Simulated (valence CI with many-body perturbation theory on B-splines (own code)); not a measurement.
**Pa XXIX in brief**

Computed by configuration interaction combined with many-body perturbation theory (CI+MBPT): three valence electrons over a frozen Dirac-Fock core [Kr] 4d10 4f14, radial functions for each j: 9 s, 9 p, 8 d, 6 f, 3 g, 1 h, with the one-electron correlation potential Σ1 (screened to all orders), the two-electron term Σ2, the three-electron term Σ3, Breit, model QED; selected single and double excitations, second order for the rest, scaled by the run's own slope (own B-spline code, finite nucleus).

The last digits are not significant, and no measured levels were compared; by estimate large intervals hold to a few tenths of a per cent, small ones and those within an open d or f shell to about a per cent. The list stops below the first excitations out of the core.

Levels are named by their leading jj configuration (3d3/2^4 stands for four electrons in 3d with j = 3/2), which in mixed levels can hold well under half, so a name can repeat and another be missing.

Rates and lifetimes use the calculated energies. Strong lines usually hold to 10 to 20 %, long lifetimes can be off by a factor of two.

Problem. What is the ground level?

Solution. (5s^2 5p1/2) J=1/2, composition 100 % 5s²5p ²P°, g = 0.662.

Problem. How well does LS coupling describe the low levels?

Solution. Among the lowest 7 levels the leading LS term, summed over configurations, holds 77 % on average. For single configurations the figures are 77 % in LS and 98 % in jj coupling. Terms mix most in the J = 1/2 level at 521760 cm⁻¹, where the leading one holds 56 %.

Problem. Where does the other parity begin?

Solution. At (5s 5p1/2^2) J=1/2, 521760 cm⁻¹.

Problem. What is the ionisation energy?

Solution. 902.77 eV; NIST lists 920 ± 50 eV (theoretical).

Problem. Name the longest-lived excited levels whose lifetime is computed, and their main decay.

Solution. (5s^2 5p3/2) J=3/2 at 529770 cm⁻¹ lives 672 ns, mostly by M1 to (5s^2 5p1/2) J=1/2.

Timing: the calculation behind this needed 90 s on one thread of Arm Neoverse V1. The host was shared, so the time is rough.
